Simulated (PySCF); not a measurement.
Choosing a molecule for a target property.

Each SMILES stands for a single optimised conformer of the isolated species, non-relativistic unless stated; the electronic structure was computed with PySCF and density fitting.

The conformers computed, where there is a choice (atom-mapped SMILES and torsion angles):
- `[CH3:1][CH2:2][Si@@H:3]([NH2:4])[PH2:5]`: C1–C2–Si3–N4 64°, H–N4–Si3–C2 -58°, H–N4–Si3–C2 159°, H–P5–Si3–C2 165°, H–P5–Si3–C2 72°
- `[CH2:1]=[C:2]([CH2:3][CH3:4])[C@H:5]1[C@@H:6]2[CH2:7][C@H:8]12`: C1–C2–C3–C4 -117°, C1–C2–C5–C6 -116°
- `[CH2:1]=[CH:2][C@@H:3]([F:4])/[CH:5]=[N:6]\[CH3:7]`: C1–C2–C3–F4 -14°, C2–C3–C5–N6 78°
- `[CH:1](=[C:2]1[CH2:3][CH2:4]1)[CH:5]1[CH2:6][CH2:7][CH2:8]1`: C2–C1–C5–C6 129°
- `[OH:1][c:2]1[cH:3][cH:4][n:5][c:6]([Cl:7])[cH:8]1`: H–O1–C2–C3 0°
- `[CH3:1]/[N:2]=[C:3]([CH3:4])/[CH:5]=[CH:6]/[F:7]`: N2–C3–C5–C6 2°
- `[CH2:1]=[CH:2][P@H:3](=[S:4])[CH2:5][CH2:6][PH2:7]`: C1–C2–P3–S4 -115°, C2–P3–C5–C6 174°, P3–C5–C6–P7 53°, H–P7–C6–C5 78°, H–P7–C6–C5 171°
- `[CH2:1]=[CH:2][C:3](=[CH2:4])[CH:5]1[CH2:6][CH2:7][CH2:8]1`: C1–C2–C3–C4 -168°, C2–C3–C5–C6 59°

The conformers of `C=C[C@H]1C[C@H]2C[C@H]2C1` aren't listed.

Task: Wanted: static isotropic polarisability between 80 au and 89 au (PBE0/def2-SVPD) and electronic spatial extent ⟨r²⟩ about the centre of nuclear charge below 1130 bohr² (PBE0/def2-SVPD), at GFN2-xTB geometries. Which candidate meets both?
A. `C=C[C@@H](F)/C=N\C`
B. `[P@H](CCP)(=S)C=C`
C. `CC[Si@@H](N)P`
D. `Oc1ccnc(Cl)c1`
E. `C/N=C(C)/C=C/F`
F. `C(=C1CC1)C1CCC1`
G. `C=C(CC)[C@H]1[C@@H]2C[C@@H]21`

Result: C. Computed values:
```csv
species,static isotropic polarisability,electronic spatial extent ⟨r²⟩ about the centre of nuclear charge
C=C[C@@H](F)/C=N\C,70.3 au,874 bohr²
C/N=C(C)/C=C/F,71.9 au,1011 bohr²
Oc1ccnc(Cl)c1,82.0 au,1144 bohr²
CC[Si@@H](N)P,87.5 au,922 bohr²
C=C(CC)[C@H]1[C@@H]2C[C@@H]21,89.8 au,1113 bohr²
C(=C1CC1)C1CCC1,94.2 au,1337 bohr²
[P@H](CCP)(=S)C=C,122.3 au,1580 bohr²
```

Task: Wanted: dipole moment below 1 D (PBE0/def2-SVPD) and smallest rotational constant below 1 GHz (GFN2-xTB), at GFN2-xTB geometries. Which candidate meets both?
A. `C=C[P@H](=S)CCP`
B. `CC[Si@@H](N)P`
C. `C(=C1CC1)C1CCC1`
D. `C=C(CC)[C@H]1[C@@H]2C[C@@H]21`

Result: C. Computed values:
| species | dipole moment | smallest rotational constant |
| --- | --- | --- |
| C(=C1CC1)C1CCC1 | 0.23 D | 0.929 GHz |
| C=C(CC)[C@H]1[C@@H]2C[C@@H]21 | 0.58 D | 1.148 GHz |
| CC[Si@@H](N)P | 1.47 D | 1.362 GHz |
| C=C[P@H](=S)CCP | 4.57 D | 0.778 GHz |

Task: Wanted: lowest singlet excitation between 4.4 eV and 5 eV (TDDFT PBE0/def2-SVPD) and HOMO–LUMO gap below 7.3 eV (PBE0/def2-SVPD), at GFN2-xTB geometries. Which candidate meets both?
A. `C=CC(=C)C1CCC1`
B. `CC[Si@@H](N)P`
C. `C(=C1CC1)C1CCC1`
D. `C/N=C(C)/C=C/F`
E. `Oc1ccnc(Cl)c1`
F. `C=C[C@H]1C[C@H]2C[C@H]2C1`
G. `C=C[C@@H](F)/C=N\C`

Result: G. Computed values:
| species | lowest singlet excitation | HOMO–LUMO gap |
| --- | --- | --- |
| C/N=C(C)/C=C/F | 4.10 eV | 5.74 eV |
| C=C[C@@H](F)/C=N\C | 4.75 eV | 6.48 eV |
| Oc1ccnc(Cl)c1 | 5.34 eV | 6.68 eV |
| C=CC(=C)C1CCC1 | 5.74 eV | 5.97 eV |
| CC[Si@@H](N)P | 6.16 eV | 7.37 eV |
| C(=C1CC1)C1CCC1 | 6.60 eV | 7.22 eV |
| C=C[C@H]1C[C@H]2C[C@H]2C1 | 7.08 eV | 7.79 eV |

Task: Wanted: lowest triplet excitation (Tamm–Dancoff) below 3.7 eV (TDA PBE0/def2-SVPD) and HOMO energy above -7.1 eV (PBE0/def2-SVPD), at GFN2-xTB geometries. Which candidate meets both?
A. `CC[Si@@H](N)P`
B. `Oc1ccnc(Cl)c1`
C. `C(C1CCC1)(C=C)=C`
D. `C=C[C@H]1C[C@H]2C[C@H]2C1`
E. `C=C(CC)[C@H]1[C@H]2[C@@H]1C2`

Result: C. Computed values:
```csv
species,lowest triplet excitation (Tamm–Dancoff),HOMO energy
C(C1CCC1)(C=C)=C,3.26 eV,-6.70 eV
Oc1ccnc(Cl)c1,4.16 eV,-7.60 eV
C=C(CC)[C@H]1[C@H]2[C@@H]1C2,4.35 eV,-7.03 eV
C=C[C@H]1C[C@H]2C[C@H]2C1,4.47 eV,-7.34 eV
CC[Si@@H](N)P,5.59 eV,-7.14 eV
```

Timing: 9 timed runs behind this (TDDFT PBE0/def2-SVPD; inputs of 12 to 20 atoms) took 20 s to 2 min of wall time each (median 50 s), on one thread of Arm Neoverse V1 or Arm Neoverse V2 (where recorded). Some hosts were shared with other jobs, which can slow a run.
